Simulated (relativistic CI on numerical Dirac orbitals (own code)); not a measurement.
**What each ingredient does to the levels of Sg103+**

Base calculation: Dirac-Coulomb-Breit CI, separate exchange-only KLI orbitals for each configuration, QED by a radiative potential, unscaled Slater integrals.

Configuration list (outside the closed core 1s2): 2s, 2p, 3s, 3p, 3d, 4s, 4p, 4d, 4f, 5s, 5p, 5d, 5f, 5g. Levels of other configurations are missing.

Variants: (1) P86 correlation estimate; (2) Breit term removed. Shifts of the energy above 2s 2S_1/2, in eV, for the lowest level and the first level of each name with at least 55 % of one term (blank where a level changes its place among those of its configuration and J or its character, or is not in the variant):

```tsv
Level	Base	Δ(1)	Δ(2)
2s 2S_1/2	0.0	0.0	0.0
2p 2P°_1/2	332.7	-0.2	-65.1
2p 2P°_3/2	8960.2	-0.2	+21.6
3s 2S_1/2	27322.0	+1.1	+43.2
3p 2P°_1/2	27400.8	+1.1	+28.5
3p 2P°_3/2	29982.5	+1.1	+47.7
3d 2D_3/2	29989.2	+1.3	+58.2
3d 2D_5/2	30571.5	+1.3	+58.7
4s 2S_1/2	36443.2	+1.6	+52.7
4p 2P°_1/2	36473.2	+1.7	+47.2
4p 2P°_3/2	37543.0	+1.7	+54.2
4d 2D_3/2	37546.2	+1.7	+58.5
4f 2F°_5/2	37794.4	+1.8	+58.9
4d 2D_5/2	37794.9	+1.7	+58.8
4f 2F°_7/2	37910.3	+1.8	+58.9
5s 2S_1/2	40495.2	+2.0	+55.9
5p 2P°_1/2	40509.7	+2.0	+53.2
5p 2P°_3/2	41047.8	+2.0	+56.5
5d 2D_3/2	41049.5	+2.0	+58.7
5f 2F°_5/2	41176.8	+2.1	+58.9
5d 2D_5/2	41177.0	+2.0	+58.9
5g 2G_7/2	41236.4	+2.1	+58.9
```

At this charge energies of transitions that change n are usually good to better than 1 %, and those within a shell (Δn = 0) to a few per cent.

Ionisation energy from the two ground configurations alone: base 47191.6 eV; Breit term removed 47250.7 eV.

Timing: 3 timed runs behind this needed 0.17 to 0.71 s of wall time each, on one thread (processor not recorded).
